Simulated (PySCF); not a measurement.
# Field gradients at the hydrogen positions

Cu(THT)Br, C4H8BrCuS (singlet state).
Z-matrix (Å and degrees, PBE0-D3(BJ)/def2-SVP geometry), rows numbered from 1:
```
Cu
S   1  2.2118
C   2  1.8531  1   98.66
C   3  1.5252  2  106.30  1  -102.98
C   4  1.5237  3  107.64  2    31.39
C   5  1.5184  4  105.84  3   -49.28
H   3  1.0984  2  108.21  1   135.02
H   3  1.0980  2  107.82  1    17.67
H   4  1.1004  3  110.50  2   154.39
H   4  1.1023  3  109.68  2   -87.55
H   5  1.1036  4  110.44  3    69.05
H   5  1.1010  4  112.21  3  -170.59
H   6  1.0980  2  108.32  1   -45.13
H   6  1.1006  2  107.86  1  -162.94
Br  1  2.2214  2  169.96  3    51.99
```

Level: PBE0/pcSseg-1 (pcSseg-2 on Cu) (PySCF, non-relativistic); Q(2H) = 0.00286 b; rigid geometry, the same for H and D, with no vibrational averaging.

Give the electric field gradient Vzz (the principal value of largest size), its asymmetry and the 2H coupling at each hydrogen.

| atom | bonded to | bond length (Å) | Vzz (au) | η | χzz (kHz) |
| --- | --- | --- | --- | --- | --- |
| H7 | C3 | 1.098 | 0.2887 | 0.03 | 194 |
| H8 | C3 | 1.098 | 0.2844 | 0.04 | 191 |
| H9 | C4 | 1.100 | 0.2884 | 0.02 | 194 |
| H10 | C4 | 1.102 | 0.2823 | 0.02 | 190 |
| H11 | C5 | 1.104 | 0.2752 | 0.01 | 185 |
| H12 | C5 | 1.101 | 0.2885 | 0.02 | 194 |
| H13 | C6 | 1.098 | 0.2880 | 0.04 | 194 |
| H14 | C6 | 1.101 | 0.2841 | 0.03 | 191 |

A static deuteron (I = 1) shows a doublet split by (3/2)χ, (3/4)χ(1 + η) and (3/4)χ(1 − η) with the field along z, y and x of the gradient. What are these for H11?

With |χ| = 184.9 kHz and η = 0.013: 277, 140 and 137 kHz, to first order and without motion.

Geometry: PBE0-D3(BJ)/def2-SVP; no solvent, vibrations or thermal averaging. The calculation is non-relativistic, for bromine too. A larger basis could move these couplings by a tenth or more.

Run time: the PBE0/pcSseg-1 Cu:pcSseg-2 NMR shielding run behind this (15 atoms in its input) took 69 s of wall time on one thread of Arm Neoverse V2, with a peak memory of 1.4 GiB. The host was shared with other jobs.
